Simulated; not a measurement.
Values are calculated unless marked as measured or tabulated.
Ionisation of the rutherfordium ion Rf5+, [Rn] 5f13, to [Rn] 5f12 as the strength of local exchange is varied. Level of theory: Dirac Kohn-Sham, Slater X-alpha exchange (alpha = 2/3 is LDA exchange), no correlation, spin-unpolarised, spherical densities, point nucleus; open shells fill j = l - 1/2 first (a radial shooting solver on a logarithmic mesh with Libxc functionals).

alpha = 0.642: E(Rf5+) (hartree) -38722.5379; exchange (hartree) -553.0466; IE (eV) 80.635; -e of the level emptied (eV) 70.763 (5f7/2); <r> of it (bohr) 0.9254
alpha = 0.659: E(Rf5+) (hartree) -38737.1853; exchange (hartree) -567.9117; IE (eV) 81.269; -e of the level emptied (eV) 71.370 (5f7/2); <r> of it (bohr) 0.9234
alpha = 0.667: E(Rf5+) (hartree) -38744.0801; exchange (hartree) -574.9110; IE (eV) 81.568; -e of the level emptied (eV) 71.656 (5f7/2); <r> of it (bohr) 0.9225
alpha = 0.733: E(Rf5+) (hartree) -38801.0107; exchange (hartree) -632.7512; IE (eV) 84.059; -e of the level emptied (eV) 74.044 (5f7/2); <r> of it (bohr) 0.9150
alpha = 0.882: E(Rf5+) (hartree) -38929.8512; exchange (hartree) -763.9589; IE (eV) 89.826; -e of the level emptied (eV) 79.585 (5f7/2); <r> of it (bohr) 0.8988
alpha = 1: E(Rf5+) (hartree) -39032.1957; exchange (hartree) -868.4867; IE (eV) 94.534; -e of the level emptied (eV) 84.119 (5f7/2); <r> of it (bohr) 0.8867
alpha = 1.022: E(Rf5+) (hartree) -39051.3072; exchange (hartree) -888.0353; IE (eV) 95.425; -e of the level emptied (eV) 84.978 (5f7/2); <r> of it (bohr) 0.8845

NIST Atomic Spectra Database: 77 +/- 2 eV (theoretical). The central value is not met in this range of alpha. Spin polarisation and multiplet splitting are left out, so open shells lie too high by an amount that depends on their filling.

Beside tabulated values, note that spin-unpolarised runs miss the spin-polarisation part of the exchange energy of open shells.

Timing: 14 timed runs behind this took 0.2 to 0.22 s of wall time each (median 0.2 s), on one thread (processor not recorded).
